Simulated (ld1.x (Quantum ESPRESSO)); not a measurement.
Configuration tests for P (Z = 15) (ultrasoft)

ld1.x (Quantum ESPRESSO) 7.5 input, shortened:

```
&input
   title='P', zed=15., rel=1, dft='PBE', iswitch=3,
   config='[Ne] 3s1 3p4'
 /
 &inputp
   pseudotype=3, tm=.true., lloc=-1, rcloc=1.65,
   nlcc=.true., new_core_ps=.true., rcore=1.40,
   which_augfun='PSQ', rmatch_augfun_nc=.true.
 /
4
3S  1  0   1.00   0.00  1.45  1.85  0.0
3S  1  0   0.00  -0.60  1.45  1.85  0.0
3P  2  1   4.00   0.00  1.65  2.20  0.0
3P  2  1   0.00   3.35  1.65  2.20  0.0
 &test
   configts(1)='3s1 3p4'
 /
```

Energies are relative to the spin-unpolarised reference configuration 3s1 3p4; without spin polarisation the order of configurations can differ from experiment.

Its overlap operator is not positive definite in a basis up to 400 Ry (lowest eigenvalue p -0.75), so the file is unfit for use: the generalised eigenproblem breaks down once the basis is large enough, and its test numbers describe a broken file.

| valence configuration | charge | ΔE all-electron (eV) | error AE − PS (meV) |
| --- | --- | --- | --- |
| 3s2 3p3 | 0 | -8.534 | -2.2 |
| 3s2 3p2 | +1 | 1.195 | -4.5 |
| 3s2 3p1 | +2 | 20.342 | +5.2 |
| 3s0 3p5 | 0 | 8.666 | -2.4 |
| 3s2 3p3.3 | -0.3 | -9.841 | -1.7 |
| 3s1 3p0 | +4 | 102.087 | +185 |
| 3s2 3p0 | +3 | 50.082 | +50 |

Levels in the configuration 3s2 3p2:

```csv
level,all-electron (eV),pseudo (eV)
3s,-23.287,-23.281
3p,-14.215,-14.214
```

The ghost test of this file was not conclusive.

The run behind this took 1.3 s (wall time) on one thread (processor not recorded).
